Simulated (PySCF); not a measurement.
**C₆ coefficients of unlike pairs at PBE**

Calculated with PySCF 2.14 from the dipole response of each species, C₆(A,B) = (3/π) ∫ α_A(iu) α_B(iu) du, in atomic units, from isotropic polarisabilities. For ions this is the dispersion term alone; charge-induced terms of lower order in 1/R come first.

```tsv
species	configuration	basis	relativity	α (bohr³)	C₆ (like pair)
At	[Xe] 4f14 5d10 6s2 6p5 (2P)	aug-cc-pwCVTZ-PP with ECP60MDF (8s7p6d4f1g)	core potential	41.56	518.9
F⁺	[He] 2s2 2p4 (3P)	dyall-av2z (11s7p2d)	none	1.756	3.292
Cl²⁺	[Ne] 3s2 3p3 (4S)	aug-cc-pV(Q+d)Z with one added diffuse shell each of s, p, d, f, g type (8s7p6d4f3g)	none	5.871	20.90
Br²⁺	[Ar] 3d10 4s2 4p3 (4S)	aug-cc-pV5Z-PP with ECP10MDF (8s7p6d4f3g2h)	core potential	8.352	40.18
```

Estimate C₆ for Br²⁺ with At.

The integral gives 139.5. The combination rule 2 C_A C_B / (C_A α_B/α_A + C_B α_A/α_B) gives 137.1 and the geometric mean 144.4.

No spin-orbit coupling is included.

The other pairs:

```csv
pair,C₆
"Cl²⁺, F⁺",7.952
"Br²⁺, Cl²⁺",28.97
"Br²⁺, F⁺",10.96
"Cl²⁺, At",100.0
"F⁺, At",35.81
```
